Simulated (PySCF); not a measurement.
PySCF was given this input:
```python
from pyscf import gto, scf, dft

mol = gto.Mole()
mol.atom = '''
    C    -0.473210    0.104653   -0.011369
    N     0.711445   -0.157341    0.017092
    H    -1.268114   -0.649840    0.041453
    H    -0.872745    1.123304   -0.092886
'''
mol.basis = 'aug-cc-pvdz'
mol.charge = 0
mol.spin = 1
mol.verbose = 4
mol.build()

mf = dft.UKS(mol)
mf.xc = 'tpssh'
mf.kernel()
```

Task: What Mulliken (on the basis functions themselves) charges in atom order does TPSSH/aug-cc-pVDZ run with PySCF give?

Result: C1 0.70, N2 -0.38, H3 -0.16, H4 -0.16. Mulliken charges are unreliable in a basis with diffuse functions such as this one, so the negative hydrogens shouldn't be read as real charge transfer.

Task: What is the computed number of basis functions (TPSSH/aug-cc-pVDZ)?

Result: 64

Task: Estimate the <S^2> that TPSSH/aug-cc-pVDZ returns for this input.

Result: 0.761

Task: Give the nuclear repulsion energy at the level TPSSH/aug-cc-pVDZ.

Result: 28.0228 Eh

Task: Give the dipole moment at the level TPSSH/aug-cc-pVDZ.

Result: 2.51 D

These values belong to the state on which the SCF converged, which isn't shown to be the lowest.
